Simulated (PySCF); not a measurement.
# Exercise with solution: oscillator strength and radiative lifetime

Sb(Me)2(TeH) (C2H7SbTe), SMILES [CH3][Sb]([CH3])[TeH].

Geometry optimised at PBE0-D3(BJ)/def2-SVP. The structure was generated by enumeration; whether it is a known compound was not checked. The def2 effective core potentials stand for the cores of Sb, Te; spin–orbit coupling is left out.

TDDFT-PBE/def2-SVPD run with PySCF puts the first singlet state with f over 0.02 at 4.30 eV (vertical), with the transition dipole (-0.696, 0.161, 0.000) in atomic units.

### Question
Find the oscillator strength, the wavelength and the radiative lifetime that this transition would have in vacuum if emission retraced absorption.

### Answer

|μ|² = 0.5103 au, so |μ| = 1.82 D. ΔE = 4.30/27.211 = 0.1580 hartree. f = (2/3) ΔE |μ|² = 0.054 (the program prints 0.054).
λ = 1239.84/4.30 = 288 nm; ν = 34682 cm⁻¹.
Einstein's coefficient A = 0.6670 ν² f s⁻¹ (ν in cm⁻¹) = 4.3e7 s⁻¹, so τ = 1/A = 23 ns. This state is S2; the lower singlet has f = 0.001. The figure is the radiative limit of this one transition; relaxation, internal conversion, crossing to triplets and a medium change what is measured.
